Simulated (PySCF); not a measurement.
C₃H₅FOSi, SMILES F[SiH2]C1COC=1. Atoms are numbered in the order given.

```xyz
11

F      2.0322    -0.9669    -0.7283
Si     1.4758     0.3572     0.0475
C     -0.3475     0.1817     0.1339
C     -1.2344    -0.7559    -0.2775
O     -2.4039    -0.1853     0.1401
C     -1.5784     0.9191     0.6459
H      1.8969     1.5582    -0.7262
H      2.1104     0.4029     1.3942
H     -1.2275    -1.7207    -0.7912
H     -1.8463     1.8602     0.1416
H     -1.6905     1.0132     1.7369
```

Coordinates come from a B3LYP-D3(BJ)/def2-SVP optimisation. This is a generated structure with no PubChem entry under its InChIKey; it may be hypothetical. One conformer was computed; it need not be the lowest.

The numbers are results of PySCF with CAM-B3LYP/def2-TZVP, not measurements.

Atomic charges (e):

```csv
atom,Löwdin,meta-Löwdin
F1,___,-0.51
Si2,___,0.97
C3,-0.30,-0.40
C4,-0.21,0.14
O5,0.20,-0.36
C6,-0.21,0.03
H7,-0.04,-0.13
H8,-0.04,-0.13
H9,___,0.14
H10,___,0.13
H11,___,0.13
```

Problem. Fill in the missing entries. (The exact figures need the calculation; the answer reports its results.)

Solution. 
- F1, Löwdin: -0.03
- Si2, Löwdin: 0.24
- H9, Löwdin: 0.13
- H10, Löwdin: 0.13
- H11, Löwdin: 0.13

Problem. Give the Mayer and Wiberg (Löwdin basis) orders of the bonds. (The exact figures need the calculation; the answer reports its results.)

Solution. 
| bond | Mayer | Wiberg |
|---|---|---|
| F1–Si2 | 1.06 | 1.67 |
| Si2–C3 | 1.01 | 1.15 |
| C3–C4 | 1.74 | 1.85 |
| C4–O5 | 1.11 | 1.58 |
| C3–C6 | 0.99 | 1.16 |
| O5–C6 | 0.95 | 1.28 |
| Si2–H7 | 0.94 | 0.93 |
| Si2–H8 | 0.94 | 0.93 |
| C4–H9 | 0.94 | 0.88 |
| C6–H10 | 0.95 | 0.89 |
| C6–H11 | 0.95 | 0.89 |
